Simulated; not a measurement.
Program: an electronic-structure code. Geometries: PBE0-D4/def2-TZVP. ΔE: electronic, gas phase. CBS: MP2 limit from def2 TZ/QZ plus the TZ coupled-cluster correction, frozen cores. This one scheme is used for every species. DFT in def2-TZVPP. For Ge outer-core shells are correlated without core-valence functions, which leaves a few kJ/mol of doubt a bond. Scalar relativity is left out up to krypton. One conformer a species, not always the lowest.

Consider the formal exchange of groups at a Ge–C bond: `B[CH2][GeH2][SiH3]` + `ClBCl` → `[SiH3][GeH2][B](Cl)Cl` + `BC`.

```json
{"level": "PBE-D4", "ΔE (eV)": "0.03"}
{"level": "PBE0-D4", "ΔE (eV)": "0.03"}
{"level": "r2SCAN", "ΔE (eV)": "0.04"}
{"level": "HF/CBS(def2)", "ΔE (eV)": "0.00"}
```

Problem. What does CCSD(T)/CBS give? (Best estimate.)

Solution. The program gave: +0.06 eV. The listed levels differ from it by -0.03, -0.03, -0.02, -0.06 eV.

Largest T1 diagnostic among the species: 0.013.

In def2-TZVPP, CCSD(T) changes the Hartree–Fock value by +0.10 eV (the triples alone add +0.02 eV) and MP2 changes it by +0.13 eV.

CCSD(T)/CBS has its own doubt, a few kJ/mol and more with outer-core shells, so smaller differences from it don't rank the levels.

Wall times of runs on species here (4 to 13 atoms): PBE0-D4/def2-TZVPP single point (4 runs), 1.1 to 4.7 s each on 2 to 4 threads, plus one NVIDIA H100 GPU for one of the runs; PBE0-D4/def2-TZVP vibrational analysis (2 runs), 13 to 38 s each on 2 threads. They ran on AMD EPYC 7R13 or Arm Neoverse V1 (where recorded). Some hosts and some GPUs were shared, and the program was a development build.
